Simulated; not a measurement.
A set of 12 reactions (substitution), with CCSD(T)/CBS values in kJ/mol:

| reaction | ΔE |
| --- | --- |
| `C=[C]([AlH2])[SiH2]O` + CH₃SH → `C=[C]([AlH2])SC` + `O[SiH3]` | 38.4 |
| `CC#CC=O` + CH₃NH₂ → `CC#CNC` + `C=O` | 52.0 |
| `N=C(F)BS` + `O[SiH3]` → `N=C(F)O[SiH3]` + `BS` | 54.3 |
| `CC#[C][GeH2][OH]` + `[CH3][Zn][TeH]` → `[CH3][Zn][Te]C` + `C#[C][GeH2][OH]` | 32.0 |
| `C=CCC=C` + `OB(O)O` → `C=CCOB(O)O` + `C=C` | 60.2 |
| `C=C[SiH](Br)C=C` + `O[Si](O)(O)S` → `C=CS[Si](O)(O)O` + `C=C[SiH2]Br` | 52.8 |
| `CC[SiH](Cl)Cl` + `CCO` → `CCOCC` + `Cl[SiH2]Cl` | 78.7 |
| `C=[CH][InH][Cl]` + H–F → `C=CF` + `[Cl][InH2]` | 73.8 |
| `C[SiH](Cl)CN` + `NC=[Se]` → `CNC=[Se]` + `NC[SiH2]Cl` | 63.7 |
| `O=C[Si](F)(F)[SiH3]` + `OCS` → `O=COCS` + `F[SiH](F)[SiH3]` | -61.6 |
| `C#CCNC#C` + `BS` → `BSC#C` + `C#CNC` | 57.0 |
| `C[SiH2][SiH](F)F` + `N=C(O)CO` → `COCC(=N)O` + `F[SiH](F)[SiH3]` | 75.5 |

Computed with an electronic-structure code on PBE0-D4/def2-TZVP structures; ΔE is electronic, products minus reactants. CCSD(T)/CBS adds triple-zeta CCSD(T) − MP2 to the extrapolated MP2 energy (def2 sets, frozen cores). This one scheme is used for every species. Functionals use def2-TZVPP. def2 core potentials past Kr. For Br, Ge, In, Se, Te outer-core shells are correlated without core-valence functions, which leaves a few kJ/mol of doubt a bond. Scalar relativity is left out up to krypton. One conformer a species, not always the lowest.

Q: Give the mean, mean absolute and largest difference (level minus CCSD(T)/CBS, kJ/mol) for: PBE-D4, PBE0-D4, ωB97X-V, B2PLYP, PBE, r2SCAN, PBE0, HF/def2-TZVPP, MP2/def2-TZVPP, CCSD/def2-TZVPP, HF/def2-QZVPP, SCS-MP2/def2-QZVPP, MP2/CBS(def2), CCSD/CBS(def2). (Best estimate.)

A: Computed: 
```csv
level,mean,mean absolute,largest
PBE-D4,-6.5,8.4,-27.3
PBE0-D4,-4.5,7.6,-21.1
ωB97X-V,-5.3,7.4,-26.3
B2PLYP,-3.3,5.0,-18.7
PBE,-6.8,9.2,-30.5
r2SCAN,-6.0,9.5,-28.2
PBE0,-4.9,8.0,-26.0
HF/def2-TZVPP,-2.4,18.6,61.5
MP2/def2-TZVPP,-0.6,4.7,-17.7
CCSD/def2-TZVPP,-0.5,5.4,14.6
HF/def2-QZVPP,-2.7,18.6,60.3
SCS-MP2/def2-QZVPP,-1.0,1.5,-3.3
MP2/CBS(def2),1.0,6.0,-19.6
CCSD/CBS(def2),1.1,2.8,12.7
```

The largest T1 diagnostic in the set is 0.017, for `NC=[Se]` (customary mark 0.02).

CCSD(T)/CBS is a level of theory with its own doubt, and the functionals carry their triple-zeta basis error, so these figures describe this set and don't rank the functionals.

Wall times of runs on species here (2 to 15 atoms): PBE-D4/def2-TZVPP single point (45 runs), 0.2 to 11 s each on 2 to 4 threads, plus one NVIDIA H100 GPU for 3 of the runs; wB97X-V/def2-TZVPP single point (45 runs), 0.4 to 36 s each on 2 to 4 threads, plus one NVIDIA H100 GPU for 3 of the runs; PBE0-D4/def2-TZVP relaxation (45 runs), 0.76 s to 2.8 min each on 2 to 4 threads, plus one NVIDIA H100 GPU for 3 of the runs; PBE0-D4/def2-TZVP vibrational analysis (33 runs), 1.2 s to 4 min each on 2 to 4 threads, plus one NVIDIA H100 GPU for one of the runs. They ran on various AMD EPYC, Arm Neoverse and Intel Xeon processors (where recorded). Some hosts and some GPUs were shared with other jobs. The program was a development build.
